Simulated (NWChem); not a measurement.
```json
[
 {"": "A", "SMILES": "[F][Zr](=[S])[Cl]", "formula": "ZrSClF", "geometry optimised at": "PBE0/def2-SVP"},
 {"": "B", "SMILES": "[SiH3][InH][SiH3]", "formula": "InSi2H7", "geometry optimised at": "PBE0/def2-SVP"},
 {"": "C", "SMILES": "[Cl][Sn][Br]", "formula": "SnBrCl, singlet", "geometry optimised at": "PBE0/def2-SVP"},
 {"": "D", "SMILES": "[OH][Mo](=[S])(=[S])[SH]", "formula": "MoH2S3O", "geometry optimised at": "PBE0/def2-SVP"}
]
```

Q: Rank by dipole moment, lowest first, as NWChem gives it at Hartree-Fock/3-21G, non-relativistic. Flexible species stand in one conformer each, which need not be the lowest.

A: B (0.51 D), D (2.31 D), C (4.33 D), A (4.80 D)
